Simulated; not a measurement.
Problem. Species: Th2+. Configuration: [Hg] 5f1.25 6p5.75 6d1 (fractional occupations, a model configuration). Method: Dirac Kohn-Sham, PBE, spin-unpolarised, spherical densities, point nucleus; open shells fill j = l - 1/2 first; computed with a radial shooting solver on a logarithmic mesh with Libxc functionals.

Spin-orbit splittings of the eigenvalues, e(l+1/2) - e(l-1/2), with zeta = 2 splitting/(2l+1) and mean radii in bohr:

shell  occ.  splitting (eV)  zeta (eV)  <r> j=l-1/2  <r> j=l+1/2
2p        6            3435       2290      0.04745      0.05741
3p        6           786.8      524.5       0.1430       0.1610
3d       10           161.4      64.54       0.1390       0.1443
4p        6           202.7      135.2       0.3303       0.3663
4d       10           37.48      14.99       0.3643       0.3753
4f       14           9.552      2.729       0.3677       0.3732
5p        6           46.32      30.88       0.7295       0.8091
5d       10           6.766      2.706       0.9175       0.9466
5f     1.25          0.5854     0.1673        1.658        1.708
6p     5.75           7.457      4.971        1.745        1.970
6d        1               ?          ?        2.832        2.936
7p        0           1.154     0.7690        4.334        4.768

Estimate the 6d splitting.

Solution. 0.5875 eV (zeta = 0.2350 eV).

The run behind this took 0.34 s (wall time) on one thread (processor not recorded).
